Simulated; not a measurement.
Neutral curium inside a hard spherical wall (all orbitals vanish at R), configuration held at [Rn] 5f7 6d1 7s2 and not refilled when levels cross. Calculated with a radial shooting solver on a logarithmic mesh with Libxc functionals: scalar-relativistic Kohn-Sham, LDA (Slater exchange, VWN5 correlation), spin-polarised, spherical densities, point nucleus; open shells are filled with parallel spins first (spin-orbit coupling, left out, can overturn this in heavy ions). Eigenvalues in eV for spin up, with the zero of energy where the potential of the charges vanishes at infinity; a dash marks a level that is unbound or too diffuse for the functional's potential to be trusted. A positive occupied level is held by the wall or, in an anion where self-interaction has pushed it up, behind a barrier. The pressure on the wall is -dE/dV.

| R (bohr) | E (hartree) | kinetic (hartree) | e(6p) | e(5f) | e(7s) | e(6d) | e(7p, empty) | e(7d, empty) | pressure (GPa) |
|---|---|---|---|---|---|---|---|---|---|
| free | -31210.6742 | 37484.331 | -27.088 | -8.201 | -4.967 | -2.602 | -1.276 | - | 0 |
| 15 | -31210.6742 | 37484.331 | -27.086 | -8.199 | -4.966 | -2.600 | -1.264 | 1.175 | < 0.0001 |
| 10 | -31210.6725 | 37484.348 | -26.970 | -8.082 | -4.877 | -2.497 | -0.978 | 3.020 | 0.0411 |
| 8 | -31210.6610 | 37484.436 | -26.538 | -7.642 | -4.504 | -2.102 | -0.141 | 5.702 | 0.494 |
| 7 | -31210.6375 | 37484.581 | -25.978 | -7.066 | -3.940 | -1.564 | 0.977 | 8.494 | 1.79 |
| 5 | -31210.3763 | 37485.832 | -23.061 | -3.949 | 0.418 | 1.757 | 8.619 | 23.194 | 30.9 |
| 4 | -31209.6928 | 37488.842 | -19.065 | 0.575 | 9.196 | 7.238 | 22.399 | 44.698 | 187 |

Run times: 7 timed runs behind this needed 0.37 to 0.73 s of wall time each (median 0.48 s), on one thread (processor not recorded).
